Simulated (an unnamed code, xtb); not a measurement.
## Relative energy of two isomers of C8H7+

Structure X: `C#CC1=CC=C[CH+]C1`, a singlet. Structure Y: `C#CC1=C[CH+]CC=C1`, a singlet. Both are isolated ions in the gas phase, relaxed with PBE-D3(BJ)/def2-SVP.

X (Å):

```xyz
15

C    -2.3268   -2.9977   -2.5784
C    -1.4678   -2.1548   -2.3266
C    -0.4862   -1.1913   -2.0354
C     0.2837   -0.6022   -3.0538
C     1.2577    0.3575   -2.7327
C     1.5172    0.7798   -1.3976
C     0.7885    0.2315   -0.3665
C    -0.2525   -0.7819   -0.6192
H    -3.0845   -3.7419   -2.8066
H     0.1192   -0.8967   -4.0999
H     1.8456    0.8016   -3.5525
H     2.2924    1.5351   -1.2040
H     0.9658    0.5376    0.6772
H    -1.2195   -0.4463   -0.1631
H    -0.0497   -1.6906    0.0042
```

Y (Å):

```tsv
atom	x (Å)	y (Å)	z (Å)
C	-1.3887	-3.8529	-2.4119
C	-0.9017	-2.7476	-2.1815
C	-0.3437	-1.4819	-1.9193
C	0.3243	-0.7683	-2.9738
C	0.8708	0.4674	-2.7238
C	0.7893	1.0867	-1.3892
C	0.0954	0.3176	-0.3411
C	-0.4479	-0.9175	-0.6011
H	-1.8192	-4.8296	-2.6156
H	0.3865	-1.2281	-3.9703
H	1.3840	1.0195	-3.5275
H	0.3392	2.1121	-1.4710
H	1.8171	1.3703	-1.0371
H	0.0191	0.7560	0.6670
H	-0.9650	-1.4890	0.1826
```

Energies in hartree; the thermal terms are from GFN2-xTB frequencies at re-optimised GFN2-xTB minima (ideal gas, soft modes damped towards free rotors, one conformer each, 298.15 K, 1 atm) and include the zero-point energy:

|  | X | Y |
| --- | --- | --- |
| E, CCSD(T)/def2-SVP | −307.570756 | −307.572216 |
| E, MP2/def2-SVP | −307.470014 | −307.470779 |
| E, MP2/def2-TZVPP | −308.011533 | −308.012284 |
| zero-point energy | 0.114932 | 0.114969 |
| H(298 K) − E | 0.123230 | 0.123231 |
| G(298 K) − E | 0.083575 | 0.084312 |

Task: Correct the CCSD(T) difference for the basis set by the MP2 change, then work out ΔE, ΔE₀, ΔH and ΔG for X → Y in kJ/mol (1 Eh = 2625.50 kJ/mol) and the equilibrium ratio [Y]/[X].

Result: 1. Differences Y − X: CCSD(T) −0.001460, MP2 in the small set −0.000765, MP2 in the large set −0.000751 Eh.
2. ΔE = −0.001460 + (−0.000751 − (−0.000765)) = −0.001446 Eh = −3.80 kJ/mol.
3. ΔE₀ = ΔE + ΔZPE = −0.001446 + (+0.000037) Eh = −3.70 kJ/mol.
4. ΔH = ΔE + (+0.000001) Eh = −3.79 kJ/mol.
5. ΔG = ΔE + (+0.000737) Eh = −1.86 kJ/mol, so ΔS = (ΔH − ΔG)/T = −6.5 J/(mol K).
6. kT = 0.9442 mEh, so K = [Y]/[X] = exp(−ΔG/kT) = exp(+0.75) ≈ 2.1.

The two are too close for this level to say which is favoured. An error of 4 kJ/mol in ΔG would change K by a factor of 5. Mirror images and further conformers aren't counted.

As drawn, both hold the same kinds of bond in the same numbers.

Other levels gave ΔE = −1.7 (GFN2-xTB); −6.9 (HF/STO-3G, GFN2-xTB geometries); −3.0 (r2SCAN-D4/def2-SVP, GFN2-xTB geometries); −2.4 (PBE-D3(BJ)/def2-SVP); −6.0 (HF/def2-SVP); −2.0 (MP2/def2-SVP); −3.8 (CCSD(T)/def2-SVP) kJ/mol. The correlated steps freeze 8 core orbitals. Programs: unnamed code, xtb 6.7.1.

Wall times with 15 atoms in the input: unnamed code (10 runs), 0.2 to 32 s each. They ran on 4 threads of Arm Neoverse V1. The times give a sense of scale. The hosts were shared, and the unnamed code was a development build.
